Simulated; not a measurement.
Reactions of `NC[CH2][SbH2]`.

Isolated molecules relaxed with PBE0-D4/def2-TZVP; ΔE leaves out vibrations. CCSD(T)/CBS adds triple-zeta CCSD(T) − MP2 to the extrapolated MP2 energy (def2 sets, frozen cores). This one scheme is used for every species, atoms too. For atomizations the MP2-based limit and the directly extrapolated one differ by several kJ/mol either way, and by 10 to 25 for some Ge, Se and Sn compounds, so smaller differences from it don't rank the levels. No spin–orbit coupling; open shells (•) take unrestricted orbitals. Spin–orbit coupling would lower the free atoms: a little for C. Elements past krypton have def2 core potentials. Bonds to Sb are less sure, by a few kJ/mol each and by 10 to 20 or more in all where they break to atoms, as the def2 sets lack core-valence functions. One conformer a species, not always the lowest.

Q: Order these by ΔE at CCSD(T)/CBS, lowest first. (Estimate.)
A. `NC[CH2][SbH2]` + `C#CO` → `C#C[O][SbH2]` + `CCN`
B. `NC[CH2][SbH2]` → 2 C• + 8 H• + N• + Sb•
C. `NC[CH2][SbH2]` + H₂ → `[CH3][SbH2]` + CH₃NH₂
D. `NC[CH2][SbH2]` + `C=N` → `C=[N][SbH2]` + `CCN`
E. `NC[CH2][SbH2]` + CH₃SH → `CSCCN` + stibine
F. `NC[CH2][SbH2]` + H₂S → `S[CH2][SbH2]` + CH₃NH₂
G. `NC[CH2][SbH2]` + H₂ → `C[CH2][SbH2]` + NH₃

A: G (-92.4 kJ/mol), C (-52.9 kJ/mol), A (-40.1 kJ/mol), D (-2.0 kJ/mol), E (+14.2 kJ/mol), F (+24.7 kJ/mol), B (+4005.5 kJ/mol).

Largest T1 diagnostic: 0.015, for `C#C[O][SbH2]`.

Wall times of runs on species here (2 to 14 atoms): PBE0-D4/def2-TZVP relaxation (16 runs), 0.15 to 47 s each; PBE0-D4/def2-TZVP vibrational analysis (16 runs), 0.15 s to 3.2 min each. They ran on 2 to 4 threads of various AMD EPYC, Arm Neoverse and Intel Xeon processors (where recorded). Some hosts were shared, and the program was a development build.
